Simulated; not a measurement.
**A basis-limit estimate, worked out**

An elementary step of CH$_{4}$OSSi, closed shell (CH₄OSSi ([OH][C]([SiH3])[S]) → CH₄OSSi ([O][C]([SiH3])[SH]); bonds formed: H1–S5; bonds broken: H1–O2). “Start” is the structure reached by relaxing down from the saddle towards the reactants; PBE0-D4/def2-TZVP structures. The saddle:

H1  (-1.301, -0.825, -1.821)
O2  (0.028, -0.647, -1.615)
C3  (-0.424, -0.241, -0.505)
Si4  (0.734, 0.401, 0.866)
S5  (-2.109, -0.354, -0.476)
H6  (1.734, -0.660, 1.131)
H7  (1.392, 1.620, 0.338)
H8  (-0.054, 0.708, 2.081)
(Å)

Program: an electronic-structure code. Basis: def2-TZVPP and def2-QZVPP. Cores are frozen in the correlated methods.

Energies in eV:

| quantity | saddle | start |
| --- | --- | --- |
| Hartree–Fock, triple zeta (X = 3) | -21810.10548 | -21811.95182 |
| Hartree–Fock, quadruple zeta (X = 4) | -21810.79278 | -21812.64528 |
| MP2 correlation, X = 3 | -19.47730 | -18.86239 |
| MP2 correlation, X = 4 | -20.95630 | -20.33564 |
| CCSD(T) correlation, X = 3 | -21.33573 | -20.79133 |

Problem. Work out the barrier at the basis limit: extrapolate Hartree–Fock as E(X) = E∞ + A exp(−7.88 √X) and the MP2 correlation as E(X) = E∞ + B X^−2.97 (the exponents that Neese and Valeev fitted for def2-TZVPP and QZVPP), then add CCSD(T) − MP2 in triple zeta.

Solution. Each step is linear, so take the differences first (saddle − start): Hartree–Fock 1.84634 (X = 3) and 1.85250 (X = 4); MP2 correlation -0.61491 and -0.62066; CCSD(T) correlation -0.54440.
Two points give E∞ = E(4) + w [E(4) − E(3)], with w = 1/(exp(7.88 (2 − √3)) − 1) = 0.1377 for Hartree–Fock and w = 1/((4/3)^2.97 − 1) = 0.7407 for the correlation.
Hartree–Fock: 1.85250 + 0.1377 × 0.00616 = 1.8533 eV.
MP2 correlation: -0.62066 + 0.7407 × (-0.00575) = -0.6249 eV.
CCSD(T) − MP2: -0.54440 − (-0.61491) = 0.0705 eV.
Sum: 1.8533 + (-0.6249) + 0.0705 = 1.2989 eV, or 29.95 kcal/mol. Plain CCSD(T) in triple zeta gives 1.3019 eV, so the larger basis shifts the result by -0.0030 eV.

The T1 diagnostic stays at or below 0.022.

Labels in which every atom is bracketed show which atoms are joined, not bond orders.

For scale, one of the runs: CCSD(T)/def2-TZVPP, 202 basis functions, launched by `dft run in.yaml --threads 4 --pin off --events-out ev --progress --plain --max-ram 9574MiB`. Hardware: 4 CPU threads of an Arm Neoverse N1, shared host. Wall time 59 s; peak host memory 2.4 GiB.
